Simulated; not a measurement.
HTe, charge +1, closed-shell singlet (an excited state; the ground state is the triplet), geometry from GFN2-xTB (a state made from the parent by changing its charge) (all electrons, no relativity); PBE/STO-3G run with an electronic-structure code.

A correct input for this singlet:

Input for the program:
Input:
```yaml
crystal:
  periodic: [false, false, false]
  atoms:
    - {symbol: Te, position_ang: [-0.00000000, -0.00000000, -0.03170929]}
    - {symbol: H, position_ang: [0.00000000, 0.00000000, 1.64888305]}
basis:
  gaussian:
    orbitals: STO-3G
hamiltonian:
  xc: pbe
total_charge: 1
```

It converges to -6548.83497 Eh.

Edit:
```diff
 crystal:
-  periodic: [false, false, false]
+  periodic: [true, true, true]
   atoms:
```

Q: What does the program do after this edit?

A: periodic was left true beside a Gaussian basis. The program stops before any SCF cycle: `Error: YAML parse error: error: line 2 column 3: crystal: missing field 'lattice' (a structure is typed as 'lattice' and 'atoms', a molecule's as 'atoms' in Å alone, or read from a run's directory, 'checkpoint')`.

Edit:
```diff
   atoms:
-    - {symbol: Te, position_ang: [-0.00000000, -0.00000000, -0.03170929]}
+    - {symbol: Te, position: [-0.00000000, -0.00000000, -0.03170929]}
```

Q: What happens when this is run?

A: position was typed without its unit. The program stops before any SCF cycle: `Error: invalid value for 'crystal.atoms': an atom of a molecule in open space has symbol and position_ang alone`.

Edit:
```diff
 total_charge: 1
+magnetization: {spin_polarized: true, initial_magnetization: 2}
```

Q: What does the program do after this edit?

A: 2 unpaired electrons were typed, another state of the same parity. The run ends without an error, but in the triplet ground state, not the singlet that was meant: -6548.89848 Eh against -6548.83497 Eh for the singlet input (-39.85 kcal/mol). Signs: <S^2> 2.00 in place of 0.00.

Edit:
```diff
 total_charge: 1
+accuracy: tight
```

Q: Predict the outcome of the edited job.

A: accuracy has a value that isn't offered. The program stops before any SCF cycle: `Error: YAML parse error: error: line 12 column 1: unknown variant 'tight', expected one of low, medium, high`.

Edit:
Input:
```diff
   gaussian:
-    orbitals: STO-3G
+    orbital: STO-3G
 hamiltonian:
```

Q: What does the program do after this edit?

A: A key is misspelt. The program stops before any SCF cycle: `Error: YAML parse error: error: line 8 column 5: unknown field 'orbital', expected one of orbitals, fitting, final_grid, nuclear_model, ghost_atoms, point_charges, symmetry_tolerance_ang, pivot_positions_ang, initial_orbitals, maximum_overlap, occupation`.
